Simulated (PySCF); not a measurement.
# ³³S chemical shifts

Theoretical values (PySCF): structure optimised with GFN2-xTB, NMR shieldings at PBE0/pcSseg-1/GIAO. Equivalent nuclei averaged, relativity neglected, no solvent model, one computed conformer.

Shieldings were converted by a linear fit to measured shifts: ³³S: δ = 158.28 − 0.937σ (rms 33.3 ppm, 20 shifts vs sulfate, solution or neat liquid). Occasional misses reach two or three times the rms, and more in compound classes unlike the fitted ones.

(1) Give the ³³S shifts of `CC(=O)c1ncsn1`, `C#Cc1pc(C(=O)OC)cs1`.

(2) Match the shifts 202, 38, -158, -266, -335, -574 ppm to `CS[C@@](F)([SiH3])C[SiH3]`, `C[Si@@H](S)[SiH2]O[SiH3]`, `N#C[C@@H]1CC[C@H]1SC(F)(F)F`, `CSc1ccnn1C1CC1`, `CC(=O)c1csnn1`, `C#Cc1cpc(C(=O)OC)s1`.

## Answers

(1) 
```
           compound           environment  δ (ppm)
      CC(=O)c1ncsn1  aromatic ring sulfur      109
C#Cc1pc(C(=O)OC)cs1  aromatic ring sulfur       43
```

(2) 202: CC(=O)c1csnn1 (aromatic ring sulfur); 38: C#Cc1cpc(C(=O)OC)s1 (aromatic ring sulfur); -158: N#C[C@@H]1CC[C@H]1SC(F)(F)F (sulfide sulfur); -266: CS[C@@](F)([SiH3])C[SiH3] (sulfide sulfur); -335: CSc1ccnn1C1CC1 (sulfide sulfur); -574: C[Si@@H](S)[SiH2]O[SiH3] (sulfur bonded to Si, H).

Cost: 8 timed runs behind this (PBE0/pcSseg-1 NMR shielding; inputs of 12 to 20 atoms) took 19 s to 2.6 min of wall time each (median 47 s), on one thread of various Arm Neoverse and Intel Xeon processors (where recorded). Some hosts were shared, so the times are rough.
